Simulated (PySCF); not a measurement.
A geometry optimisation on `CCCCO[Si](C)(C)C` (butoxytrimethylsilane).

Computed with PBE0-D3(BJ)/def2-SVP geometry optimisation, gas phase (PySCF 2.14.0). Start geometry: GFN2-xTB. The input is one job of a driver script: a line of settings, then coordinates in Å.

Input:
```
{"job": {"xc": "PBE0", "basis": "def2-SVP", "d3": "d3bj", "grid": 2, "kind": "geom"}, "charge": 0, "multiplicity": 1}
C      3.753339    -0.864611    -1.264887
C      2.563074    -0.003182    -0.864325
C      2.088525    -0.311828     0.553493
C      0.828167     0.473533     0.906073
O     -0.212509     0.106379     0.042423
Si    -1.829205     0.187198     0.252511
C     -2.472710    -0.442008    -1.417377
C     -2.404080     1.973012     0.613719
C     -2.403838    -0.930696     1.691332
H      4.079778    -0.621489    -2.273326
H      4.587334    -0.704069    -0.584713
H      3.486778    -1.918817    -1.235645
H      2.835011     1.052889    -0.930019
H      1.732925    -0.178910    -1.549565
H      1.864773    -1.377101     0.635897
H      2.871008    -0.067465     1.274963
H      0.545600     0.276785     1.946772
H      1.011729     1.550410     0.800100
H     -2.176969     0.211530    -2.231131
H     -2.092607    -1.433535    -1.638902
H     -3.555814    -0.495244    -1.412497
H     -2.055001     2.313296     1.585485
H     -3.485579     2.060364     0.609992
H     -2.017905     2.663990    -0.130669
H     -2.112180    -1.963738     1.524266
H     -1.967666    -0.618754     2.636853
H     -3.481872    -0.911513     1.812175
```

Output:
```
step   0  E = -641.49889563  max force = 0.032985
step   1  E = -641.50435884  max force = 0.002669
step   2  E = -641.50459615  max force = 0.001391
step   3  E = -641.50466024  max force = 0.000977
step   4  E = -641.50470882  max force = 0.000841
step   5  E = -641.50478116  max force = 0.001823
step   6  E = -641.50485235  max force = 0.001889
step   7  E = -641.50492929  max force = 0.001253
step   8  E = -641.50497332  max force = 0.001037
step   9  E = -641.50495064  max force = 0.000768
step  10  E = -641.50498563  max force = 0.000372
optimisation converged
```

Energies in Eh; «max force» is the largest Cartesian gradient component in Eh/bohr.

Question: Give the first gradient maximum in eV/Å.

Answer: With 1 Eh/bohr = 51.422 eV/Å, 1.696 eV/Å.

In short: final energy -641.50499 Eh after 10 steps; dipole 1.02 D.

Question: Give the final coordinates.

Answer: 0.541 Å rms from the input after alignment:
```
atom  x, y, z in Å
C1     3.8240   -0.3307   -1.3355
C2     2.4841    0.1318   -0.7875
C3     2.1026   -0.5449    0.5212
C4     0.7553   -0.1026    1.0572
O5    -0.2499   -0.4072    0.1286
Si6   -1.8556    0.0706    0.2402
C7    -2.6749   -0.6250   -1.2867
C8    -1.9579    1.9450    0.2697
C9    -2.6210   -0.6403    1.7999
H10    4.0695    0.1695   -2.2848
H11    4.6435   -0.1221   -0.6284
H12    3.8233   -1.4166   -1.5240
H13    2.4988    1.2266   -0.6368
H14    1.6860   -0.0626   -1.5220
H15    2.0773   -1.6395    0.3781
H16    2.8694   -0.3450    1.2906
H17    0.5572   -0.6064    2.0236
H18    0.7829    0.9869    1.2648
H19   -2.2043   -0.2242   -2.1979
H20   -2.5790   -1.7216   -1.3127
H21   -3.7468   -0.3742   -1.3158
H22   -1.4450    2.3690    1.1476
H23   -3.0077    2.2778    0.3098
H24   -1.4993    2.3788   -0.6328
H25   -2.5376   -1.7384    1.8131
H26   -2.1323   -0.2520    2.7077
H27   -3.6904   -0.3817    1.8645
```

Time: 5.3 min wall; peak memory 1.1 GiB. Hardware: an Intel Xeon Platinum 8488C with one thread, on a shared host.
Labels such as C1 count atoms from 1, the log's own numbers from 0.
